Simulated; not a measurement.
The structure below was handed to an optimiser as a first guess. C2H7OSi (intended: SMILES C[Si](C)O), positions of C3 and O4 exchanged.

```xyz
11

C      1.6361    -0.4749     0.0933
Si     0.0646     0.4869     0.5574
C      0.1802     1.8585    -0.3495
O     -1.5485    -0.4361     0.1214
H      2.4919    -0.1651     0.6812
H      1.4942    -1.5409     0.2424
H      1.8766    -0.3051    -0.9533
H     -1.6150    -0.5912    -0.9553
H     -2.4293     0.1241     0.4256
H     -1.5962    -1.4093     0.6028
H     -0.5546     2.4531    -0.4662
```
Charge 0, spin multiplicity 2.

Task: What does the optimisation end at, by PBE0/def2-TZVP, unrestricted?

Result: After 106 energy evaluations the energy has fallen by 681.3 kJ/mol and it ends as a complex of C2H5Si + H2O (closest contact C3···H10 2.4 Å). Against the start: No longer counted as bonds: Si2–O4 (1.91 → 3.33 Å), O4–H9 (1.09 → 3.46 Å). Newly counted as bonds: C3–H9 (3.23 → 1.09 Å). The end point (C1): minimum of the loosely bound pieces.

Final geometry:
```xyz
11

C      1.7218    -0.5088     0.2428
Si     0.5000     0.7511     0.8963
C     -0.5525     1.6460    -0.1115
O     -1.6935    -1.4631    -0.2893
H      2.6915    -0.4282     0.7352
H      1.3213    -1.5123     0.4002
H      1.8423    -0.3402    -0.8310
H     -2.5467    -1.6220     0.1200
H     -0.4381     1.6312    -1.1938
H     -1.5659    -0.5029    -0.2451
H     -1.2802     2.3491     0.2758
```

Another start of this set ends 292.9 kJ/mol lower at this level (the intended structure, SMILES C[Si](C)O; C1). At the end point <S²> = 0.76. Which piece holds the spin is not read from the run. Distances between the pieces and their soft modes are only loosely converged. Bonds are judged by distance (1.2 times the sum of covalent radii, 1.32 for bridging hydrogen, 1.5 where pieces are held stiffly; atoms across a flat four-ring of two O, N, S or halogen bridges, and doubly bridged s-block atoms, are not joined).
